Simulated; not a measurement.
Reactions of `[SiH3]C[SiH2][SeH]`.

Gas-phase electronic energies from the program, PBE0-D4/def2-TZVP geometries. CCSD(T)/CBS is the MP2 limit (def2-TZVPP, def2-QZVPP) plus CCSD(T) − MP2 in def2-TZVPP, frozen cores. This one scheme is used for every species. DFT in def2-TZVPP. No spin–orbit coupling; open shells (•) take unrestricted orbitals. Elements past krypton have def2 core potentials. For Br, Se, Te outer-core shells are correlated without core-valence functions, which leaves a few kJ/mol of doubt a bond. Scalar relativity is left out up to krypton. Each species was taken in one conformer, which may not be the lowest.

```
                                                                      reaction  PBE-D4 (kJ/mol)  ωB97X-V (kJ/mol)  CCSD(T)/CBS(def2) (kJ/mol)
                  `[SiH3]C[SiH2][SeH]` + H₂Te → `[SeH][SiH2][TeH]` + `C[SiH3]`              -58               -51                         -55
                              `[SiH3]C[SiH2][SeH]` → `[SiH3]C[SeH]` + `[SiH2]`              357               362                         355
                       `[SiH3]C[SiH2][SeH]` + CH₃OH → `CO[SiH2]C[SiH3]` + H₂Se              -19               -33                         -28
`[SiH3]C[SiH2][SeH]` + `[NH2][AlH2]` → `[NH2][AlH][CH2][SiH3]` + `[SiH3][SeH]`               -4                -3                          -4
                `[SiH3]C[SiH2][SeH]` → `[CH2]` (triplet) + `[SiH3][SiH2][SeH]`              474               488                         481
                          `[SiH3]C[SiH2][SeH]` + H–F → `F[SiH2]C[SiH3]` + H₂Se              -59               -76                         -67
                            `[SiH3]C[SiH2][SeH]` → `[SeH]`• + `[SiH2]C[SiH3]`•              348               354                         363
                      `[SiH3]C[SiH2][SeH]` + HBr → `[SeH][SiH2]Br` + `C[SiH3]`              -86               -86                         -87
                       `[SiH3]C[SiH2][SeH]` + PH₃ → `P[SiH2][SeH]` + `C[SiH3]`              -23               -15                         -14
                     `[SiH3]C[SiH2][SeH]` + `BS` → `SB[SiH2][SeH]` + `C[SiH3]`                5                16                          16
```

Largest T1 diagnostic: 0.015, for `BS`.

Wall-clock times of runs on species here (2 to 15 atoms): PBE-D4/def2-TZVPP single point (24 runs), 0.2 to 3.7 s each on 2 to 4 threads, plus one NVIDIA H100 GPU for one of the runs; wB97X-V/def2-TZVPP single point (24 runs), 0.4 to 13 s each on 2 to 4 threads, plus one NVIDIA H100 GPU for one of the runs; CCSD(T)/def2-QZVPP single point (11 runs), 0.75 to 87 s each on 2 threads; PBE0-D4/def2-TZVP vibrational analysis (22 runs), 0.9 s to 3 min each on 2 to 4 threads. They ran on various AMD EPYC, Arm Neoverse and Intel Xeon processors (where recorded). Some hosts and some GPUs were shared, and the program was a development build.
